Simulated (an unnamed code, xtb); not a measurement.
One start, two levels: F5OSi2 (intended: SMILES F[Si](F)O[Si](F)(F)F), all coordinates scaled by 1.25.

```xyz
8

F      1.3863     2.3237    -1.7271
Si    -0.0273     0.9803    -2.1443
F     -1.6892     2.0512    -1.8934
O      0.0471    -0.4790    -0.7619
Si     0.0621    -1.0481     1.1447
F     -0.7022     0.2825     2.3719
F      1.9089    -1.4074     1.7158
F     -0.9855    -2.7034     1.2943
```
Charge 0, spin multiplicity 2.

With GFN2-xTB in xtb 6.7.1 the first stationary point (very flat minimum (lowest mode 3 cm⁻¹; its symmetry is not resolved)) lies 8.85 eV below the start; the intended bonds are there; point group C1.

Task: What does PBE0/def2-TZVP, unrestricted (unnamed code) give from the same start?

Result: The same connectivity: the first stationary point (very flat minimum (lowest mode 4 cm⁻¹; its symmetry is not resolved)) lies 11.34 eV below the start; the intended bonds are there; point group C1.
Bond lengths (Å): F1–Si2 1.582, Si2–F3 1.583, Si2–O4 1.621, O4–Si5 1.598, Si5–F6 1.564, Si5–F7 1.566, Si5–F8 1.568; angles (°): F1–Si2–F3 107.5, F1–Si2–O4 107.7, F3–Si2–O4 108.2, Si2–O4–Si5 157.3, O4–Si5–F6 109.8, O4–Si5–F7 110.4, O4–Si5–F8 110.7, F6–Si5–F7 108.7, F6–Si5–F8 108.8, F7–Si5–F8 108.4. GFN2-xTB: This xTB method has no spin polarisation; the multiplicity only sets the occupations.
PBE0: <S²> = 0.75. Bonds are judged by distance (1.2 times the sum of covalent radii, 1.32 for bridging hydrogen, 1.5 where pieces are held stiffly; atoms across a flat four-ring of two O, N, S or halogen bridges, and doubly bridged s-block atoms, are not joined).
